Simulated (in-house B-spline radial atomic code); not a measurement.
Removing one electron from Ac²¹⁺

Closed shell [Xe] 4f14. Computed with a B-spline radial code for spherical atoms: Koopmans values of Dirac-Hartree-Fock plus a diagonal self-energy, in second order or with its direct term screened (direct RPA, with the hole-particle interaction, or full time-dependent Hartree-Fock), linearised in energy; no-pair Dirac-Coulomb Hamiltonian, finite nucleus. Shifts add to the Koopmans value (the ΔSCF shift is orbital relaxation alone); the final value takes TDHF screening with Breit and QED.

Command:
```bash
python run_mb.py task.json out
```
Settings (nuclear radius in fm, box in bohr, cutoff in hartree):
```
basis_form          2
Z                   89
core_configuration  [Xe] 4f14
rms_radius          5.66974
mass_number         227
speed_of_light      137.036
box_radius          4.524
lmax                7
intervals           58
virtual_cutoff      31684.0
```

Cost of the run: 82 s on 1 thread of Intel(R) Xeon(R) Platinum 8488C (shared host).

Energies in eV:

| subshell | Koopmans | ΔSCF shift | second order | direct RPA | hole-particle | TDHF | Breit + QED | final |
| --- | --- | --- | --- | --- | --- | --- | --- | --- |
| 5p3/2 | 591.58 | -0.593 | ? | ? | ? | ? | ? | ? |
| 5p1/2 | 643.95 | -0.773 | 0.871 | 0.973 | 0.842 | 0.866 | -1.098 | 643.72 |

What does the self-energy do to 5p3/2?

It shifts the removal energy by 1.298 eV in second order, 1.098 with direct RPA, 1.120 with the hole-particle term and 1.168 with TDHF screening (quasi-particle weight 0.991); Breit and QED add -0.551 eV. The final value is 592.19 eV, against 610 ± 30 eV (NIST, tabulated theory).
